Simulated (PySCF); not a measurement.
C₄H₆FO₂ (doublet state).
Numbering: `[CH2:1][O:2]/[C:3]([F:4])=[CH:5]\[O:6][CH3:7]` (hydrogens: H8, H9 on C1; H10 on C5; H11, H12, H13 on C7)

Cartesian coordinates in Å at the GFN2-xTB level; atoms count from 1:
```xyz
13
C4H6FO2 angstrom
C      2.163   -0.647   -0.791
O      0.913   -0.342   -0.384
C      0.638    0.726    0.352
F      1.705    1.509    0.670
C     -0.559    1.129    0.821
O     -1.784    0.571    0.674
C     -1.892   -0.621   -0.072
H      2.225   -1.538   -1.376
H      3.001   -0.032   -0.537
H     -0.596    2.032    1.409
H     -2.949   -0.881   -0.059
H     -1.562   -0.477   -1.104
H     -1.310   -1.428    0.380
```

The hyperfine couplings belong to this conformer and change with its torsions.

The calculation used PySCF 2.14.0, UKS B3LYP, pcH-1 on C F H O, non-relativistic, mean-field spin-orbit, GIAO. The structure is a single GFN2-xTB conformer in the gas phase; no vibrational or solvent corrections. GFN2-xTB frequencies show an imaginary mode (157i cm⁻¹), so this geometry is no minimum at that level. The geometry wasn't refined by DFT: couplings that depend on bond lengths, twists or pyramidal angles can differ widely from those at the functional's own minimum. No stability test was run, so a lower SCF solution isn't excluded.

Q: Give the principal g shifts and their parts.

A: 
| Δg (ppm) | 1 | 2 | 3 |
| --- | --- | --- | --- |
| relativistic mass correction | -187 | -187 | -187 |
| gauge correction | -2 | 49 | 36 |
| orbital Zeeman/spin–orbit | -5 | 1127 | 2029 |
| total | -194 | 989 | 1878 |

So g = 2.00212, 2.00331, 2.00420 and g_iso = 2.00321; the tensor is rhombic: the two nearest values differ by 43 % of g3 − g1. Axes: g3 points within 1° of the C5–H10 bond.

Q: How much does each term add to the isotropic shift?

A: The orbital-Zeeman/spin–orbit term 1050, the mass correction -187 and the gauge correction 28 ppm, for a total of 891 ppm. The orbital-Zeeman/spin–orbit term is the largest in size. The mass correction is the same along every axis, so the anisotropy comes from the other two: their spans along these axes are 51 (gauge) and 2035 ppm (orbital Zeeman/spin–orbit).

Q: What effective moment and Curie constant follow for a powder?

A: With the mean of g² = 4.0129 and S(S+1) = 0.75: μ_eff = √(⟨g²⟩S(S+1)) = 1.735 μB and χT = 0.12505·⟨g²⟩·S(S+1) = 0.376 cm³ K/mol (cgs; spin-Hamiltonian part alone).

Q: What are the electron Larmor frequencies g μB B/h along the three axes at 340 mT?

A: 9.5276, 9.5332, 9.5374 GHz for g1, g2 and g3, a range of 9.9 MHz.

Q: In a frozen sample, at which fields do the three g values resonate at 9.5, 34, 94 and 263 GHz (hyperfine left aside), and which band first spreads them over more than twice a line width of 0.3 mT?

A: 
```json
{"band": "X", "GHz": "9.5", "B(g3) mT": "338.67", "B(g2) mT": "338.82", "B(g1) mT": "339.02", "spread mT": "0.35"}
{"band": "Q", "GHz": "34.0", "B(g3) mT": "1212.07", "B(g2) mT": "1212.61", "B(g1) mT": "1213.32", "spread mT": "1.25"}
{"band": "W", "GHz": "94.0", "B(g3) mT": "3351.01", "B(g2) mT": "3352.50", "B(g1) mT": "3354.48", "spread mT": "3.47"}
{"band": "J", "GHz": "263.0", "B(g3) mT": "9375.70", "B(g2) mT": "9379.86", "B(g1) mT": "9385.41", "spread mT": "9.70"}
```

The spread grows in proportion to the frequency. Q band is the first where it exceeds 0.6 mT.

The largest Mulliken spin populations are on C1 (+0.92), C5 (+0.13), O2 (+0.09) and C3 (-0.08). No atom but C1 exceeds +0.15. The positive populations add up to 1.17 and the negative ones to -0.17, together 2S = 1. The angles at C1 add up to 360.0°, so it is planar; its axial dipolar tensor and the negative couplings of its protons fit spin in a p orbital normal to that plane.

The HOMO–LUMO gaps are 5.79 eV among the α and 4.60 eV among the β orbitals.

Time and hardware: the PySCF run behind this (13 atoms in its input) took 69 s (wall time) on one thread of Arm Neoverse N1, with a peak memory of 0.91 GiB. The host was shared with other jobs.
